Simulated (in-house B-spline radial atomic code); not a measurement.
The fermium ion Fm³⁺: [Rn] 5f11

Method: Dirac-Kohn-Sham LC-wPBE, spherical fractional occupations, Fermi nucleus of rms radius 5.88517 fm. Calculated with a B-spline radial code for spherical atoms.

Effective charges: Z_r = [3n² - l(l+1)]/(2<r>) from the radius, Z_e = n√(-2ε) from the energy, and Slater's rules. Values are occupation-weighted means over j. An effective charge above Z reflects the relativistic contraction of the inner shells.

```tsv
shell	electrons	ε (eV)	<r> (bohr)	Z_r	Z_e	Slater
1s	2	-142170	0.01201	124.92	102.22	99.70
2s	2	-27462	0.04948	121.26	89.85	95.85
2p	6	-22703	0.04709	106.17	81.70	95.85
3s	2	-7137.6	0.1294	104.32	68.71	88.75
3p	6	-5816.7	0.1344	93.00	62.03	88.75
3d	10	-4563.7	0.1246	84.25	54.94	78.85
4s	2	-1929	0.2792	85.97	47.63	72.25
4p	6	-1491.4	0.3018	76.21	41.88	72.25
4d	10	-1029.3	0.315	66.66	34.79	60.85
4f	14	-599.81	0.3052	58.98	26.56	49.45
5s	2	-470.07	0.5678	66.05	29.39	42.35
5p	6	-327.66	0.6386	57.16	24.54	42.35
5d	10	-172.38	0.7444	46.35	17.80	28.85
6s	2	-94.631	1.249	43.25	15.82	12.90
6p	6	-59.379	1.534	34.55	12.53	12.90
5f	11	-37.266	1.064	29.62	8.28	18.50
```

The least bound orbital is 5f7/2 at -36.37 eV, while the most diffuse is 6p3/2 (<r> = 1.615 bohr against 1.077 bohr): energy order and size order differ.

Spin-orbit splittings of the orbital energies (j = l + 1/2 above j = l - 1/2 when positive): 2p 5846 eV, 3p 1376 eV, 3d 264.4 eV, 4p 373.5 eV, 4d 66.32 eV, 4f 18.42 eV, 5p 96.54 eV, 5d 14.32 eV, 6p 16.07 eV, 5f 2.096 eV.

For the 1s electron the small component carries 15.5 % of the norm, the zero-frequency Breit interaction raises the level by 688.1 eV, self-energy by 497 eV, and vacuum polarisation lowers it by 141.4 eV.

The density falls to 0.001 bohr⁻³ at 3.319 bohr; Σ<r²> = 48.083 bohr² gives, by the non-relativistic formula and without the paramagnetism of open shells, a Langevin diamagnetic susceptibility of -38.08×10⁻⁶ cm³/mol.

Caution: exact exchange at fractional occupations of open shells leaves self-interaction of up to several eV.

Run time: the run behind this took 18 s of wall time on one thread (processor not recorded).
